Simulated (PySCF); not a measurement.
Compound: 1-methyl-1,4-cyclohexadiene, C7H10.
InChI=1S/C7H10/c1-7-5-3-2-4-6-7/h2-3,6H,4-5H2,1H3

The calculation used wB97X-D/def2-SVPD in PySCF (dipole) on a GFN2-xTB geometry, gas phase.

Masses are those of the commonest isotopes; rigid-rotor values at the optimised geometry. 

Q: Give the principal moments of inertia and the rotational constants in cm⁻¹.

A: Ia = 103.30, Ib = 210.06, Ic = 304.04 u·Å²; 505379 MHz·u·Å²/I gives 4892, 2406 and 1662 MHz, that is A = 0.16319, B = 0.08025, C = 0.05545 cm⁻¹.

Q: What kind of rotor is it?

A: An asymmetric top. Ray's parameter κ = (2B − A − C)/(A − C) = -0.540; −1 is the prolate and +1 the oblate limit.

Q: Is it planar, by Δ = Ic − Ia − Ib?

A: Not planar: Δ = Ic − Ia − Ib = -9.32 u·Å². For a rigid frame Δ = −2 Σ m c², so Σ m c² = 4.66 u·Å² lies off the ab plane, practically all of it from hydrogen. The atom farthest from that plane is 0.88 Å away.

Q: Give the other two planar moments, Paa and Pbb, and the rms extents of the mass along the axes.

A: Paa = Σ m a² = (Ib + Ic − Ia)/2 = 205.40 and Pbb = Σ m b² = (Ia + Ic − Ib)/2 = 98.64 u·Å². With the mass M = 94.08 u, the rms extents √(P/M) along a, b and c are 1.48, 1.02, 0.22 Å.

Q: Predict some low-J microwave lines.

A: The dipole components are |μa| = 0.20 D, |μb| = 0.07 D, |μc| = 0.00 D; the mirror of this Cs structure is the ab plane, so μc vanishes by symmetry and there are no c-type lines. The squared components, which scale the intensities, stand as 1.00 : 0.10 (a : b). Some lines, for components of 0.1 D or more:

```json
{"type": "a", "branch": "Q", "J(Ka,Kc)": "3(2,1) ← 3(2,2)", "MHz": "685", "lower level (cm⁻¹)": "1.196"}
{"type": "a", "branch": "Q", "J(Ka,Kc)": "1(1,0) ← 1(1,1)", "MHz": "744", "lower level (cm⁻¹)": "0.219"}
{"type": "a", "branch": "Q", "J(Ka,Kc)": "4(2,2) ← 4(2,3)", "MHz": "1879", "lower level (cm⁻¹)": "1.735"}
{"type": "a", "branch": "Q", "J(Ka,Kc)": "2(1,1) ← 2(1,2)", "MHz": "2231", "lower level (cm⁻¹)": "0.465"}
{"type": "a", "branch": "R", "J(Ka,Kc)": "1(0,1) ← 0(0,0)", "MHz": "4068", "lower level (cm⁻¹)": "0.000"}
{"type": "a", "branch": "Q", "J(Ka,Kc)": "3(1,2) ← 3(1,3)", "MHz": "4445", "lower level (cm⁻¹)": "0.832"}
{"type": "a", "branch": "Q", "J(Ka,Kc)": "4(1,3) ← 4(1,4)", "MHz": "7316", "lower level (cm⁻¹)": "1.317"}
{"type": "a", "branch": "R", "J(Ka,Kc)": "2(1,2) ← 1(1,1)", "MHz": "7393", "lower level (cm⁻¹)": "0.219"}
{"type": "a", "branch": "R", "J(Ka,Kc)": "2(0,2) ← 1(0,1)", "MHz": "7993", "lower level (cm⁻¹)": "0.136"}
{"type": "a", "branch": "R", "J(Ka,Kc)": "2(1,1) ← 1(1,0)", "MHz": "8880", "lower level (cm⁻¹)": "0.243"}
{"type": "a", "branch": "R", "J(Ka,Kc)": "3(1,3) ← 2(1,2)", "MHz": "11006", "lower level (cm⁻¹)": "0.465"}
{"type": "a", "branch": "R", "J(Ka,Kc)": "3(0,3) ← 2(0,2)", "MHz": "11663", "lower level (cm⁻¹)": "0.402"}
{"type": "a", "branch": "R", "J(Ka,Kc)": "3(2,2) ← 2(2,1)", "MHz": "12204", "lower level (cm⁻¹)": "0.788"}
{"type": "a", "branch": "R", "J(Ka,Kc)": "3(2,1) ← 2(2,0)", "MHz": "12746", "lower level (cm⁻¹)": "0.793"}
{"type": "a", "branch": "R", "J(Ka,Kc)": "3(1,2) ← 2(1,1)", "MHz": "13220", "lower level (cm⁻¹)": "0.540"}
{"type": "a", "branch": "R", "J(Ka,Kc)": "4(1,4) ← 3(1,3)", "MHz": "14544", "lower level (cm⁻¹)": "0.832"}
{"type": "a", "branch": "R", "J(Ka,Kc)": "4(0,4) ← 3(0,3)", "MHz": "15076", "lower level (cm⁻¹)": "0.791"}
{"type": "a", "branch": "R", "J(Ka,Kc)": "4(2,3) ← 3(2,2)", "MHz": "16160", "lower level (cm⁻¹)": "1.196"}
{"type": "a", "branch": "R", "J(Ka,Kc)": "4(3,2) ← 3(3,1)", "MHz": "16514", "lower level (cm⁻¹)": "1.675"}
{"type": "a", "branch": "R", "J(Ka,Kc)": "4(3,1) ← 3(3,0)", "MHz": "16617", "lower level (cm⁻¹)": "1.676"}
{"type": "a", "branch": "R", "J(Ka,Kc)": "4(2,2) ← 3(2,1)", "MHz": "17354", "lower level (cm⁻¹)": "1.218"}
{"type": "a", "branch": "R", "J(Ka,Kc)": "4(1,3) ← 3(1,2)", "MHz": "17415", "lower level (cm⁻¹)": "0.981"}
```

Q: Estimate the classical rotational partition function at 50 K, 100 K and 500 K.

A: Point group Cs, symmetry number σ = 1; q = (√π/σ)·√((kT/h)³/(ABC)), k/h = 20836.6 MHz/K: 13500 at 50 K, 38100 at 100 K, 426000 at 500 K.

Whether it is a minimum is left open (no frequencies). Constants of a rigid frame at the computed geometry: no zero-point averaging, no centrifugal distortion. A rigid rotor knows nothing of internal rotation, which can split or shift real lines.

Run time: the TDDFT wB97X-D/def2-SVPD run behind this (17 atoms in its input) took 37 s (wall time) on one thread (processor not recorded).
